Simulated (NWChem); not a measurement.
```csv
,SMILES,formula,geometry optimised at
A,F[Si]1(F)N=C[SiH2]1,CH3F2NSi2,B3LYP/6-31G* (spherical d)
B,[CH3][Sn][OH],"CH4OSn, singlet",PBE0/def2-SVP
C,[MoH6],MoH6,PBE0/def2-SVP
D,[F][Al]([I])[I],AlI2F,PBE-D3(BJ)/def2-SVP
```

### Question
Rank by dipole moment, lowest first, as NWChem gives it at LRC-wPBEh/def2-SVP; def2 core potentials past Kr. Flexible species stand in one conformer each, which need not be the lowest.

### Answer
C (0.00 D), D (0.86 D), B (1.49 D), A (3.23 D)
